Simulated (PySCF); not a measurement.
Input for PySCF:
```python
from pyscf import gto, scf, cc

mol = gto.M(
    atom='''
C    -2.12177017   -0.74063582    0.06048302
C    -1.19602178    0.01642064    0.05271653
C    -0.05529962    0.91626985    0.04172989
C     1.18509937    0.16455481   -0.04447433
C     2.19496141   -0.47208358   -0.11571418
H    -2.94155925   -1.39456719    0.06806760
H    -0.13240473    1.59160089   -0.81799083
H    -0.05510686    1.51531384    0.95948977
H     3.08725560   -1.01950293   -0.17801216
''',
    basis='cc-pvdz',
    verbose=4,
    max_memory=1800,
)

mf = scf.RHF(mol)
mf.kernel()

mycc = cc.CCSD(mf, frozen=5)
mycc.kernel()
print('E(CCSD) = %.10f' % mycc.e_tot)
```

**Question.** What does this run give for the coupled-cluster correlation energy (without the perturbative part), SCF-reference Mulliken (on the basis functions themselves) charges in atom order, MP2 correlation energy, T1 diagnostic, SCF-reference dipole moment, SCF-reference HOMO-LUMO gap?

**Answer.** 
- coupled-cluster correlation energy (without the perturbative part) = -0.6657 Eh
- SCF-reference Mulliken (on the basis functions themselves) charges in atom order = C1 -0.31, C2 0.14, C3 0.07, C4 0.14, C5 -0.31, H6 0.03, H7 0.10, H8 0.10, H9 0.03
- MP2 correlation energy = -0.6319 Eh
- T1 diagnostic = 0.012
- SCF-reference dipole moment = 0.48 D
- SCF-reference HOMO-LUMO gap = 15.20 eV
